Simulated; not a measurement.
Reactions of `CO[SiH2][AlH2]`.

Computed with an electronic-structure code on PBE0-D4/def2-TZVP structures; ΔE is electronic, products minus reactants. CCSD(T)/CBS is the MP2 limit (def2-TZVPP, def2-QZVPP) plus CCSD(T) − MP2 in def2-TZVPP, frozen cores. This one scheme is used for every species. Functionals use def2-TZVPP. B3LYP here is the variant with VWN-RPA as its local correlation; programs differ in this. For Ge, Se outer-core shells are correlated without core-valence functions, which leaves a few kJ/mol of doubt a bond. Scalar relativity is left out up to krypton. Each species was taken in one conformer, which may not be the lowest.

```json
{"reaction": "`CO[SiH2][AlH2]` + `O[SiH2]S` → `CO[SiH2]S[SiH2]O` + `[AlH3]`", "CCSD(T)/CBS(def2) (kJ/mol)": "-89"}
{"reaction": "`CO[SiH2][AlH2]` + `BN[SiH](F)F` → `BN[SiH2]OC` + `F[SiH](F)[AlH2]`", "CCSD(T)/CBS(def2) (kJ/mol)": "20"}
{"reaction": "`CO[SiH2][AlH2]` → `[CH3][AlH][O][SiH3]`", "CCSD(T)/CBS(def2) (kJ/mol)": "-275"}
{"reaction": "`CO[SiH2][AlH2]` + `C[Se][GeH3]` → `CO[SiH2][Se]C` + `[AlH2][GeH3]`", "CCSD(T)/CBS(def2) (kJ/mol)": "?"}
{"reaction": "`CO[SiH2][AlH2]` + `[SiH3]S` → `CO[SiH2]S[SiH3]` + `[AlH3]`", "CCSD(T)/CBS(def2) (kJ/mol)": "-83"}
{"reaction": "`CO[SiH2][AlH2]` + `O[SiH](O)O` → `CO[SiH2]O[SiH](O)O` + `[AlH3]`", "CCSD(T)/CBS(def2) (kJ/mol)": "?"}
{"reaction": "`CO[SiH2][AlH2]` + `C=CCO[SiH3]` → `C=CC[O][AlH2]` + `CO[SiH2][SiH3]`", "CCSD(T)/CBS(def2) (kJ/mol)": "-59"}
{"reaction": "`CO[SiH2][AlH2]` → `[AlH3]` + `CO[SiH]`", "CCSD(T)/CBS(def2) (kJ/mol)": "?"}
{"reaction": "`CO[SiH2][AlH2]` + H₂ → `[AlH2][SiH3]` + CH₃OH", "CCSD(T)/CBS(def2) (kJ/mol)": "57"}
{"reaction": "`CO[SiH2][AlH2]` → `[CH3][Al]([OH])[SiH3]`", "CCSD(T)/CBS(def2) (kJ/mol)": "-175"}
```

Problem. Fill in the missing values. (Best estimate.)

Solution. The program gave: `CO[SiH2][AlH2]` + `C[Se][GeH3]` → `CO[SiH2][Se]C` + `[AlH2][GeH3]`: -51.4 kJ/mol; `CO[SiH2][AlH2]` + `O[SiH](O)O` → `CO[SiH2]O[SiH](O)O` + `[AlH3]`: -139.1 kJ/mol; `CO[SiH2][AlH2]` → `[AlH3]` + `CO[SiH]`: +173.3 kJ/mol.

Largest T1 diagnostic: 0.015, for `CO[SiH]`.

Wall-clock times of runs on species here (2 to 15 atoms): PBE0-D4/def2-TZVPP single point (23 runs), 0.05 to 8.5 s each on 2 to 4 threads, plus one NVIDIA H100 GPU for 3 of the runs; MP2/def2-QZVPP single point (19 runs), 5 to 46 s each on 2 to 4 threads, plus one NVIDIA H100 GPU for 3 of the runs; PBE0-D4/def2-TZVP relaxation (23 runs), 0.15 s to 4.6 min each on 2 to 4 threads, plus one NVIDIA H100 GPU for 3 of the runs; PBE0-D4/def2-TZVP vibrational analysis (18 runs), 0.15 s to 3.7 min each on 2 to 4 threads. They ran on various AMD EPYC, Arm Neoverse and Intel Xeon processors (where recorded). Some hosts and some GPUs were shared with other jobs. The program was a development build.
